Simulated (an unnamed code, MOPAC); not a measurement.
Ga7N7H20 nanodot, neutral singlet in the gas phase. 

Cartesian coordinates (Å):
```xyz
34

N     -1.6373     0.5455     0.5456
Ga    -0.6566    -0.6566     1.7162
Ga    -0.6566     1.7161    -0.6566
N      0.5455    -1.6373     0.5456
N      0.5455     0.5455    -1.6374
Ga     1.7161    -0.6566    -0.6566
Ga    -2.9622    -0.5913    -0.5916
N     -1.6562    -1.6562    -1.6560
Ga    -0.5914    -2.9621    -0.5916
Ga    -0.5917    -0.5916    -2.9620
N      0.6126     0.6126     2.7994
N      0.6126     2.7994     0.6125
Ga     1.8291     1.8291     1.8290
N      2.7994     0.6126     0.6125
H     -2.2927     1.1090     1.1090
H     -1.4277    -1.4277     2.8511
H     -1.4276     2.8512    -1.4276
H      1.1090    -2.2927     1.1090
H      1.1089     1.1089    -2.2928
H      2.8512    -1.4276    -1.4276
H     -3.7211     0.4665    -1.5025
H     -3.7223    -1.5017     0.4659
H     -2.2536    -2.2535    -2.2533
H      0.4665    -3.7211    -1.5025
H     -1.5017    -3.7223     0.4659
H      0.4658    -1.5025    -3.7216
H     -1.5025     0.4658    -3.7216
H      0.0085     1.1525     3.4381
H      1.1525     0.0085     3.4381
H      0.0084     3.4380     1.1525
H      1.1524     3.4381     0.0084
H      2.7410     2.7410     2.7410
H      3.4380     0.0084     1.1525
H      3.4381     1.1523     0.0084
```
Charge 0, spin multiplicity 1.

All levels are single points at this geometry (PBE-D3(BJ)/def2-SVP); Pople sets use spherical d functions. Orbital energies aren't observables, and empty levels follow the basis.

```csv
level,HOMO (eV),LUMO (eV),gap (eV),dipole (D),"vertical IE, Delta-SCF (eV)"
PBE-D3(BJ)/def2-SVP in the unnamed code,-5.49,-1.32,4.17,12.31,7.58
PBE0-D3(BJ)/def2-SVP in the unnamed code,-6.71,-0.46,6.24,12.58,8.18
AM1 in MOPAC,-8.93,-1.10,7.83,10.99,–
PM3 in MOPAC,-10.33,-3.54,6.80,14.21,–
PM6 in MOPAC,-9.34,-0.18,9.16,13.67,–
PM7 in MOPAC,-8.40,1.22,9.62,12.85,–
```

The unnamed code is a first-principles code.
